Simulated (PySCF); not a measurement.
An unknown is described by computed data only.

Formula: C7H7NO.

- Rotational structure: rotational constants A, B, C: 4.193, 1.361, 1.164 GHz [GFN2-xTB]
- NMR, other nuclei: isotropic shieldings of nuclei other than C and H, by class: 128 (1 N), -85 (1 O) ppm [GIAO PBE0/pcSseg-1]
- 13C NMR: chemical shifts (computed TMS as zero) by class: 160.1 (1 C), 143.2 (1 C), 139.5 (1 C), 59.1 (2 C), 56.0 (1 C), 34.0 (1 C) ppm [GIAO PBE0/pcSseg-1]
- 1H NMR: chemical shifts (computed TMS as zero) by class: 7.99 (1 H), 6.26 (1 H), 5.87 (1 H), 4.93 (1 H), 4.78 (2 H), 1.57 (1 H) ppm [GIAO PBE0/pcSseg-1]
- Dipole: 2.97 D [PBE0/pcSseg-1]

Gas-phase values; electronic properties from PySCF, density fitting. Levels stand in brackets. One conformer (not necessarily the lowest) at the GFN2-xTB geometry, without solvent, vibrations or thermal averaging. NMR classes are plain means over equivalent atoms (diastereotopic ones count apart unless rotation or inversion swaps them), as if these changed places fast.

Problem. Give a SMILES that accounts for the data.

Solution. Numbering: `[O:1]=[CH:2][NH:3][C@@:4]12[CH:5]=[CH:6][C@H:7]3[C@@H:8]1[C@@H:9]23`. Its formula, C7H7NO, gives 5 degrees of unsaturation: 3 rings and 2 π bonds in the structure found. 7 carbons fall into 6 classes; from least to most shielded: amide carbonyl carbon [C2] (160.1 ppm), alkene CH carbon [C6] (143.2 ppm), alkene CH carbon [C5] (139.5 ppm), sp3 carbon at a ring junction [C8/C9] (59.1 ppm, 2 C, up to 2.0 ppm apart in this geometry), ring sp3 carbon bound to nitrogen [C4] (56.0 ppm), sp3 carbon at a ring junction [C7] (34.0 ppm). Hydrogen classes from least to most shielded: 1 H on an amide carbonyl carbon, C2 (7.99 ppm), 1 H on an alkene CH carbon, C6 (6.26 ppm), 1 H on an alkene CH carbon, C5 (5.87 ppm), 1 H on an amide nitrogen, N3 (4.93 ppm), 2 H on 2 like atoms (sp3 carbon at a ring junction), C8/C9 (4.78 ppm, a mean of values up to 1.7 ppm apart in this geometry), 1 H on an sp3 carbon at a ring junction, C7 (1.57 ppm). The other shieldings belong to: 128 ppm, amide nitrogen [N3]; -85 ppm, amide oxygen [O1]. The optimised geometry has point group C1 and is an asymmetric top. Structure: `O=CN[C@@]12C=C[C@H]3[C@@H]1[C@H]32`. Computed isomers that give other values at the same levels: `N#C/C=C\C=C=CCO` (13C chemical shifts (computed TMS as zero) by class: 224.8 (1 C), 154.7 (1 C), 125.5 (1 C), 105.0 (1 C), 99.1 (1 C), 93.3 (1 C), 67.6 (1 C) ppm); `C=Nc1ccccc1O` (rotational constant A: 2.761 GHz; this holds for the one conformer computed); `CC(C)(C#N)c1cc1=O` (13C chemical shifts (computed TMS as zero) by class: 182.4 (1 C), 156.6 (1 C), 151.8 (1 C), 126.0 (1 C), 33.8 (1 C), 27.8 (2 C) ppm). The assignments are read from this structure; whether some other isomer fits the data as well wasn't checked.

Timing: 4 timed runs behind this (inputs of 16 atoms) took 34 s to 1.8 min of wall time each, on one thread of Arm Neoverse V1 (where recorded). Some hosts were shared with other jobs, which can slow a run.
